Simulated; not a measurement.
Species: the neodymium ion Nd4+. Configuration: [Xe] 4f1 6s1 (not the ground configuration). Method: scalar-relativistic Kohn-Sham, BLYP, spin-polarised, spherical densities, finite nucleus; open shells are filled with parallel spins first (spin-orbit coupling, left out, can overturn this in heavy ions); Fermi nuclear charge, rms radius 4.9123 fm; computed with a radial shooting solver on a logarithmic mesh with Libxc functionals.

Local quantities along the radius. ELF = 1/(1 + alpha^2) is the electron localisation function; alpha = (tau - tau_W)/tau_unif compares the Pauli kinetic energy density with that of the uniform gas (summed over spins); r v_xc is r times the local exchange-correlation potential of spin up (hartree bohr); 4 pi r^2 rho is in e/bohr. tau is taken from the large components.

| r (bohr) | ELF | alpha | r v_xc | 4 pi r^2 rho |
|---|---|---|---|---|
| 0.0008379 | 0.999 | 0.02395 | -0.1057 | 2.354 |
| 0.0009677 | 0.999 | 0.02393 | -0.1110 | 3.003 |
| 0.001127 | 0.999 | 0.02406 | -0.1179 | 3.872 |
| 0.001301 | 0.999 | 0.02434 | -0.1256 | 4.912 |
| 0.001515 | 0.999 | 0.02484 | -0.1352 | 6.293 |
| 0.001749 | 0.999 | 0.02552 | -0.1459 | 7.925 |
| 0.00202 | 0.999 | 0.02646 | -0.1581 | 9.937 |
| 0.002352 | 0.999 | 0.02778 | -0.1729 | 12.55 |
| 0.002716 | 0.999 | 0.02941 | -0.1887 | 15.56 |
| 0.003162 | 0.999 | 0.03165 | -0.2074 | 19.38 |
| 0.003651 | 0.999 | 0.03440 | -0.2271 | 23.66 |
| 0.004251 | 0.999 | 0.03820 | -0.2500 | 28.93 |
| 0.004909 | 0.998 | 0.04293 | -0.2736 | 34.63 |
| 0.00567 | 0.998 | 0.04918 | -0.2989 | 40.94 |
| 0.0066 | 0.997 | 0.05812 | -0.3271 | 48.12 |
| 0.007623 | 0.995 | 0.06980 | -0.3551 | 55.17 |
| 0.008874 | 0.992 | 0.08725 | -0.3851 | 62.48 |
| 0.01025 | 0.988 | 0.1112 | -0.4135 | 68.80 |
| 0.01184 | 0.979 | 0.1464 | -0.4408 | 74.03 |
| 0.01378 | 0.960 | 0.2033 | -0.4675 | 77.80 |
| 0.01591 | 0.924 | 0.2871 | -0.4898 | 79.33 |
| 0.01853 | 0.847 | 0.4256 | -0.5094 | 78.69 |
| 0.02139 | 0.719 | 0.6253 | -0.5241 | 76.33 |
| 0.02471 | 0.552 | 0.9002 | -0.5360 | 73.15 |
| 0.02876 | 0.400 | 1.224 | -0.5478 | 70.43 |
| 0.03322 | 0.330 | 1.426 | -0.5636 | 70.06 |
| 0.03867 | 0.343 | 1.384 | -0.5970 | 73.39 |
| 0.04466 | 0.434 | 1.143 | -0.6545 | 80.32 |
| 0.05199 | 0.576 | 0.8586 | -0.7323 | 90.23 |
| 0.06005 | 0.689 | 0.6717 | -0.8028 | 99.21 |
| 0.06935 | 0.743 | 0.5879 | -0.8578 | 104.4 |
| 0.08073 | 0.726 | 0.6140 | -0.8927 | 103.1 |
| 0.09324 | 0.628 | 0.7699 | -0.9033 | 95.68 |
| 0.1085 | 0.458 | 1.089 | -0.8985 | 85.22 |
| 0.1254 | 0.344 | 1.380 | -0.8986 | 78.37 |
| 0.1448 | 0.361 | 1.331 | -0.9421 | 78.42 |
| 0.1685 | 0.511 | 0.9781 | -1.052 | 84.91 |
| 0.1946 | 0.672 | 0.6990 | -1.154 | 90.79 |
| 0.2266 | 0.752 | 0.5736 | -1.206 | 88.38 |
| 0.2617 | 0.722 | 0.6211 | -1.187 | 75.04 |
| 0.3046 | 0.515 | 0.9696 | -1.106 | 54.78 |
| 0.3518 | 0.254 | 1.715 | -1.013 | 39.37 |
| 0.4063 | 0.221 | 1.878 | -0.9817 | 33.84 |
| 0.473 | 0.470 | 1.062 | -1.147 | 36.68 |
| 0.5463 | 0.707 | 0.6430 | -1.279 | 39.87 |
| 0.636 | 0.752 | 0.5749 | -1.305 | 37.20 |
| 0.7345 | 0.652 | 0.7307 | -1.248 | 29.20 |
| 0.8482 | 0.440 | 1.128 | -1.151 | 20.31 |
| 0.9875 | 0.288 | 1.574 | -1.068 | 13.93 |
| 1.14 | 0.352 | 1.358 | -1.054 | 11.08 |
| 1.328 | 0.589 | 0.8350 | -1.075 | 9.401 |
| 1.533 | 0.723 | 0.6184 | -1.044 | 7.488 |
| 1.771 | 0.673 | 0.6978 | -0.9602 | 5.145 |
| 2.061 | 0.433 | 1.145 | -0.8567 | 2.960 |
| 2.381 | 0.250 | 1.732 | -0.7752 | 1.635 |
| 2.771 | 0.299 | 1.530 | -0.7378 | 0.9122 |
| 3.201 | 0.589 | 0.8362 | -0.6847 | 0.5429 |
| 3.726 | 0.866 | 0.3940 | -0.5628 | 0.2792 |
| 4.303 | 0.957 | 0.2116 | -0.4456 | 0.1172 |
| 4.97 | 0.983 | 0.1311 | -0.3509 | 0.03626 |
| 5.786 | 0.991 | 0.09347 | -0.2709 | 0.007154 |
| 6.682 | 0.994 | 0.07961 | -0.2066 | 0.001015 |

On this mesh the ELF has minima near r = 0.033, 0.13, 0.41, 0.99, 2.4 bohr, which separate the shells, and maxima near 0.069 (0.74), 0.23 (0.75), 0.64 (0.75), 1.5 (0.72).

Self-consistent cycle (total energy in hartree, residual of the potential): 1: -9613.015457, 1e+01; 2: -9618.589851, 6e+00; 3: -9620.491282, 5e-01; 4: -9620.488090, 2e-01; 5: -9620.491744, 5e-02; 6: -9620.493626, 4e-03; 7: -9620.493648, 4e-04; 8: -9620.493648, 2e-04; 9: -9620.493647, 1e-04; 10: -9620.493647, 6e-05; 11: -9620.493647, 6e-06; 12: -9620.493647, 4e-07; 13: -9620.493647, 6e-08; 14: -9620.493647, 7e-09.

Run time: the calculation behind this took 0.3 s of wall time on one thread (processor not recorded).
